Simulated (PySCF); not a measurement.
C4H5FO. Atoms are numbered in the order given.

```xyz
11

C     -0.6704    -1.9524     0.0000
C     -0.0353    -0.6245     0.0000
C     -0.3057     0.6935     0.0000
F     -1.3907     1.4590     0.0000
C      1.1647     0.9859     0.0000
O      1.3629    -0.4643     0.0000
H     -1.7641    -1.8482     0.0000
H     -0.3683    -2.5302    -0.8893
H     -0.3683    -2.5302     0.8893
H      1.5972     1.4388    -0.9070
H      1.5972     1.4388     0.9070
```

Geometry optimised at r2SCAN-D4/def2-SVP.

Level of theory: PySCF with PBE/def2-TZVP.

ESP charges are fitted to the potential on shells at 1.4 to 2.0 van der Waals radii. Atomic charges (e):

| atom | meta-Löwdin | IAO | ESP fit | Mulliken | Löwdin |
|---|---|---|---|---|---|
| C1 | -0.37 | -0.45 | -0.67 | -0.36 | ? |
| C2 | 0.15 | 0.15 | 0.34 | 0.10 | -0.28 |
| C3 | 0.15 | 0.16 | -0.04 | 0.07 | -0.33 |
| F4 | -0.23 | -0.23 | -0.11 | -0.16 | ? |
| C5 | -0.03 | -0.08 | -0.06 | -0.05 | -0.23 |
| O6 | -0.35 | -0.37 | -0.31 | -0.26 | 0.22 |
| H7 | 0.14 | 0.17 | 0.20 | 0.14 | ? |
| H8 | 0.14 | 0.17 | 0.20 | 0.14 | ? |
| H9 | 0.14 | 0.17 | 0.20 | 0.14 | ? |
| H10 | 0.13 | 0.16 | 0.12 | 0.11 | ? |
| H11 | 0.13 | 0.16 | 0.12 | 0.11 | ? |

Question: Fill in the missing entries. (An estimate is asked for; the answer gives what the named calculation found.)

Answer: 
- C1, Löwdin: -0.28
- F4, Löwdin: 0.21
- H7, Löwdin: 0.14
- H8, Löwdin: 0.14
- H9, Löwdin: 0.14
- H10, Löwdin: 0.13
- H11, Löwdin: 0.13

Question: Give the Mayer and Wiberg (Löwdin basis) orders of the bonds. (The exact figures need the calculation; the answer reports its results.)

Answer: 
```json
[
 {"bond": "C1–C2", "Mayer": "0.97", "Wiberg": "1.34"},
 {"bond": "C2–C3", "Mayer": "1.68", "Wiberg": "1.77"},
 {"bond": "C3–F4", "Mayer": "1.13", "Wiberg": "1.80"},
 {"bond": "C3–C5", "Mayer": "1.11", "Wiberg": "1.20"},
 {"bond": "C2–O6", "Mayer": "1.03", "Wiberg": "1.42"},
 {"bond": "C5–O6", "Mayer": "1.00", "Wiberg": "1.32"},
 {"bond": "C1–H7", "Mayer": "0.97", "Wiberg": "0.88"},
 {"bond": "C1–H8", "Mayer": "0.95", "Wiberg": "0.88"},
 {"bond": "C1–H9", "Mayer": "0.95", "Wiberg": "0.88"},
 {"bond": "C5–H10", "Mayer": "0.93", "Wiberg": "0.88"},
 {"bond": "C5–H11", "Mayer": "0.93", "Wiberg": "0.88"}
]
```
